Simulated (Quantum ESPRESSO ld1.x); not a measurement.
All-electron atom: U+ in [Rn] 5f2 6d1 7s2 (not the ground configuration). Method: Dirac Kohn-Sham, PBEsol, spin-unpolarised, spherical densities, point nucleus; open shells fill j = l - 1/2 first; computed with ld1.x of Quantum ESPRESSO 7.5.

Normalised radial functions P(r) = r R(r) (large component), r in bohr:

r	6p1/2	6d5/2
0.001204	0.0130	0.0000
0.001645	0.0174	0.0000
0.002248	0.0236	0.0000
0.003096	0.0326	0.0001
0.004229	0.0451	0.0003
0.005824	0.0629	0.0006
0.007956	0.0863	0.0015
0.01096	0.1164	0.0035
0.01497	0.1484	0.0077
0.02045	0.1734	0.0162
0.02816	0.1723	0.0328
0.03847	0.1189	0.0600
0.05298	-0.0058	0.0987
0.07238	-0.1632	0.1342
0.09968	-0.2457	0.1348
0.1362	-0.1159	0.0613
0.186	0.1866	-0.0815
0.2562	0.3416	-0.1951
0.35	0.0458	-0.1296
0.482	-0.4327	0.1183
0.6585	-0.4082	0.3069
0.9068	0.2515	0.1935
1.239	0.8512	-0.1796
1.693	0.8792	-0.5405
2.331	0.4960	-0.6665
3.184	0.1660	-0.5466
4.385	0.0289	-0.3125
5.991	0.0024	-0.1185
8.25	0.0001	-0.0256
11.27	0.0000	-0.0028

6p1/2: eigenvalue -39.745 eV, 4 radial nodes at r = 0.0523, 0.155, 0.360, 0.817 bohr, <r> = 1.62 bohr, 90 % of the charge inside 2.32 bohr. 6d5/2 (empty): eigenvalue -9.440 eV, 3 radial nodes at r = 0.157, 0.420, 1.08 bohr, <r> = 2.79 bohr, 90 % of the charge inside 4.21 bohr.

Timing: the calculation behind this took 2.5 s of wall time on one thread (processor not recorded).
